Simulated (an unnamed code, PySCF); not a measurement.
Species: PbCl2 (charge 0, triplet). SMILES: [Pb]([Cl])[Cl]
The triplet is an excited state; the ground state of PbCl2 is a singlet, and the values below are not its electron affinity.
Geometry: optimised at B3LYP-D3(BJ)/def2-TZVP (unnamed code). It is a C2v triangle with an acute Cl-Pb-Cl angle, the two chlorines about as far from each other as from lead, unlike the ground-state molecule.

Quantity: vertical electron affinity (to the doublet state of charge -1; a negative value means that the extra electron is unbound and the number depends on the basis; each state is the SCF solution reached for its spin), in eV. Cores are frozen in MP2, double hybrids, RPA and coupled cluster. Open shells: UHF or UKS. Spin-orbit coupling is left out. Frozen are the shells of the preceding noble gas and the d and f shells that filled before the atom's block. Elements after Kr use the def2 effective core potentials (scalar-relativistic). Only the aug- sets hold the full diffuse shells that anions need, so the other rows hang on the basis. Basis-set limits of correlation are two-point, X^-3; Hartree-Fock from the larger set. [CCSD(T)-MP2]/basis is that difference in the basis named.

```tsv
level	program	vertical electron affinity (eV)
HF/def2-SVPD	unnamed code	2.63
HF/def2-TZVPPD	unnamed code	2.56
HF/def2-QZVPPD	unnamed code	2.55
SVWN5/def2-TZVPD	unnamed code	3.33
r2SCAN/def2-TZVPD	unnamed code	3.15
B3LYP/def2-TZVPD	unnamed code	3.22
BHLYP/def2-TZVPD	unnamed code	3.19
M06-2X/def2-TZVPD	PySCF	3.28
wB97M-V/def2-TZVPD	unnamed code	3.33
wB97X-V/def2-TZVPD	unnamed code	3.30
wB97X/def2-TZVPD	unnamed code	3.34
B2PLYP/def2-TZVPD	unnamed code	3.25
MP2/def2-TZVPPD	unnamed code	3.45
RI-MP2/def2-TZVPPD	unnamed code	3.45
RI-MP2/CBS(def2-TZVPPD,def2-QZVPPD)	unnamed code	3.62
SCS-MP2/def2-TZVPPD	unnamed code	3.40
CCSD/def2-TZVPPD	unnamed code	3.29
CCSD(T)/def2-SVPD	unnamed code	3.23
RI-MP2/CBS(def2-TZVPPD,def2-QZVPPD)+[CCSD(T)-MP2]/def2-SVPD	unnamed code	3.49
RI-MP2/CBS(def2-TZVPPD,def2-QZVPPD)+[CCSD(T)-MP2]/def2-TZVPPD	unnamed code	3.48
```
